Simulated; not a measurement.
Ra III, 86 electrons, occupied as [Rn]. All-electron calculation, Dirac Kohn-Sham, exchange-only PBE, spin-unpolarised, spherical densities, finite nucleus; Fermi nuclear charge, rms radius 5.7211 fm. Program: a radial shooting solver on a logarithmic mesh with Libxc functionals.

Spin-orbit splittings of the eigenvalues, e(l+1/2) - e(l-1/2), with zeta = 2 splitting/(2l+1) and mean radii in bohr:

| shell | occ. | splitting (eV) | zeta (eV) | <r> j=l-1/2 | <r> j=l+1/2 |
|---|---|---|---|---|---|
| 2p | 6 | 3075 | 2050 | 0.04921 | 0.05890 |
| 3p | 6 | 699.9 | 466.6 | 0.1480 | 0.1655 |
| 3d | 10 | 145.2 | 58.07 | 0.1431 | 0.1484 |
| 4p | 6 | 178.2 | 118.8 | 0.3430 | 0.3786 |
| 4d | 10 | 33.11 | 13.24 | 0.3779 | 0.3889 |
| 4f | 14 | 8.230 | 2.352 | 0.3851 | 0.3907 |
| 5p | 6 | 39.10 | 26.07 | 0.7681 | 0.8495 |
| 5d | 10 | 5.549 | 2.219 | 0.9794 | 1.011 |
| 5f | 0 | ? | ? | 2.523 | 2.639 |
| 6p | 6 | 5.714 | 3.809 | 1.906 | 2.151 |
| 6d | 0 | 0.3864 | 0.1546 | 3.258 | 3.366 |

Estimate the 5f splitting.

Answer. 0.2451 eV (zeta = 0.07002 eV).

Time and hardware: the calculation behind this needed 0.19 s of wall time on one thread (processor not recorded).
